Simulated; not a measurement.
`F[BH][SnH2][SiH3]` + `Cl[CH2][GeH3]` → `FB[CH2][GeH3]` + `[SiH3][SnH2][Cl]`  (redistribution)

Computed with an electronic-structure code on PBE0-D4/def2-TZVP structures; ΔE is electronic, products minus reactants. CBS: MP2 limit from def2 TZ/QZ plus the TZ coupled-cluster correction, frozen cores. DFT in def2-TZVPP. def2 core potentials past Kr. For Ge, Sn outer-core shells are correlated without core-valence functions, which leaves a few kJ/mol of doubt a bond. Scalar relativity is left out up to krypton. Each species was taken in one conformer, which may not be the lowest.

`F[BH][SnH2][SiH3]`:

Cartesian coordinates in Å:
```
F -0.544 0.028 3.011
B 0.442 -0.169 2.160
Sn -0.012 -0.979 0.090
Si -0.277 0.933 -1.603
H 1.545 0.127 2.534
H -1.439 -1.921 0.073
H 1.272 -1.976 -0.444
H -1.415 1.807 -1.214
H -0.533 0.394 -2.965
H 0.960 1.757 -1.642
```

`Cl[CH2][GeH3]`:

Cartesian coordinates in Å:
```
Cl 0.387 0.723 2.113
C 0.339 -0.483 0.803
Ge -0.317 0.331 -0.862
H 1.348 -0.873 0.678
H -0.312 -1.294 1.126
H -1.734 0.869 -0.630
H 0.626 1.472 -1.265
H -0.339 -0.745 -1.964
```

`FB[CH2][GeH3]`:

Cartesian coordinates in Å:
```
F -2.442 0.245 0.129
B -1.433 -0.317 -0.531
C -0.106 0.443 -0.699
Ge 1.104 -0.061 0.784
H -1.614 -1.438 -0.924
H -0.215 1.529 -0.647
H 0.428 0.160 -1.608
H 1.350 -1.578 0.775
H 2.443 0.670 0.592
H 0.485 0.346 2.129
```

`[SiH3][SnH2][Cl]`:

Cartesian coordinates in Å:
```
Si 1.337 0.183 -0.176
Sn -1.201 0.063 0.141
Cl -1.682 -2.222 0.370
H 1.754 1.601 -0.332
H 1.706 -0.582 -1.394
H 1.999 -0.404 1.015
H -1.788 0.783 1.572
H -2.125 0.577 -1.197
```

| level | ΔE (kJ/mol) | difference from CCSD(T)/CBS |
| --- | --- | --- |
| B97M-V | -224.2 | -15.7 |
| BHLYP-D4 | -219.3 | -10.8 |
| CAM-B3LYP-D4 | -212.0 | -3.5 |
| PBE-QIDH | -211.4 | -2.9 |
| revPBE | -196.3 | 12.2 |
| r2SCAN | -212.3 | -3.8 |
| RPA@PBE/def2-TZVPP | -194.1 | 14.4 |
| HF/def2-SVP | -232.6 | -24.1 |
| MP2/def2-SVP | -221.0 | -12.5 |
| CCSD(T)/def2-SVP | -211.0 | -2.5 |
| HF/def2-TZVPP | -227.2 | -18.7 |
| MP2/def2-TZVPP | -210.6 | -2.1 |
| SCS-MP2/def2-TZVPP | -208.7 | -0.2 |
| CCSD(T)/def2-TZVPP | -204.0 | 4.5 |
| HF/def2-QZVPP | -228.1 | -19.6 |
| MP2/CBS(def2) | -215.0 | -6.5 |
| CCSD(T)/CBS | -208.5 | 0 |

(1) What do rigid-rotor, harmonic-oscillator terms from PBE0-D4/def2-TZVP frequencies (298.15 K, 1 bar) make of the CCSD(T)/CBS value? (Best estimate.)

Largest T1 diagnostic among the species: 0.014.

Results:

(1) The calculation gave: ΔZPE = +2.5 kJ/mol, ΔH = -206.8 kJ/mol, ΔS = -9 J/(mol·K), ΔG = -204.1 kJ/mol. Modes under 50 cm⁻¹ make the entropy rough.

From PBE to PBE0 (25 % exact exchange), in def2-TZVPP and without D4, ΔE moves by −8.2 kJ/mol. Leaving LDA and LC-ωPBE aside and taking each functional with its dispersion term where it has one, the values, not all of them listed here, spread over 26.9 kJ/mol, from B97M-V to revPBE-D4. In def2-TZVPP, CCSD(T) changes the Hartree–Fock value by +23.2 kJ/mol (the triples alone add +2.8 kJ/mol) and MP2 changes it by +16.6 kJ/mol.

CCSD(T)/CBS has its own doubt, a few kJ/mol and more with outer-core shells, so smaller differences from it don't rank the levels.

Wall-clock times of runs on species here (8 to 10 atoms): revPBE-D4/def2-TZVPP single point (4 runs), 1.6 to 2.9 s each; PBE-D4/def2-TZVPP single point (4 runs), 2 to 4.1 s each; CAM-B3LYP-D4/def2-TZVPP single point (4 runs), 2.6 to 6.5 s each; B3LYP-D4/def2-TZVPP single point (4 runs), 3.4 to 8 s each; PBE0-D4/def2-TZVP relaxation (4 runs), 19 to 51 s each; PBE0-D4/def2-TZVP vibrational analysis (4 runs), 99 s to 2.5 min each. They ran on 2 to 4 threads of various AMD EPYC, Arm Neoverse and Intel Xeon processors (where recorded). Some hosts were shared, so the times are rough. The program was a development build.
